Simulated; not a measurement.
Consider the formal exchange of groups at the Si–Si bond: `O[SiH](Cl)[SiH2][SiH3]` + `CC(C)(F)Cl` → `CC(F)([SiH3])Cl` + `C[SiH2][SiH](O)Cl`.

Program: an electronic-structure code. Geometries: PBE0-D4/def2-TZVP. ΔE: electronic, gas phase. CCSD(T)/CBS is the MP2 limit (def2-TZVPP, def2-QZVPP) plus CCSD(T) − MP2 in def2-TZVPP, frozen cores. Functionals use def2-TZVPP. B3LYP here is the variant with VWN-RPA as its local correlation; programs differ in this. HSE06 is defined as in plane-wave codes. Each species was taken in one conformer, which may not be the lowest.

(1) Is it downhill or uphill in electronic energy at CCSD(T)/CBS, and by how much? (Estimate.)

(2) What do these levels give: B97M-V, r2SCAN0-D4, ωB97M-V, PBE-QIDH, r2SCAN, PBE0, B3LYP, HSE06, BHLYP, CCSD/def2-TZVPP, MP2/def2-QZVPP, SCS-MP2/def2-QZVPP? (Best estimate.)

Largest T1 diagnostic among the species: 0.013.

Results:

(1) The program gave: Uphill: ΔE = +3.1 kcal/mol.

(2) The calculation gave: B97M-V 5.7, r2SCAN0-D4 4.3, ωB97M-V 1.7, PBE-QIDH 4.2, r2SCAN 4.1, PBE0 5.0, B3LYP 2.5, HSE06 5.0, BHLYP 2.6, CCSD/def2-TZVPP 3.4, MP2/def2-QZVPP 1.9, SCS-MP2/def2-QZVPP 1.7 kcal/mol.

Leaving LDA and LC-ωPBE aside and taking each functional with its dispersion term where it has one, the values spread over 3.9 kcal/mol, from ωB97M-V to B97M-V. LDA lies +1.1 kcal/mol from PBE without D4. At CCSD(T), def2-SVP lies +3.5 kcal/mol from the extrapolated value and def2-TZVPP +0.4 kcal/mol.

Wall-clock times of runs on species here (11 to 12 atoms): LC-wPBE/def2-TZVPP single point (4 runs), 2.1 to 3.4 s each; r2SCAN0-D4/def2-TZVPP single point (4 runs), 3.8 to 7.5 s each; MP2/def2-QZVPP single point (4 runs), 17 to 30 s each; CCSD(T)/def2-TZVPP single point (4 runs), 69 s to 4.3 min each. They ran on 4 threads of various Arm Neoverse and Intel Xeon processors. The hosts were shared, so the times are rough. The program was a development build.
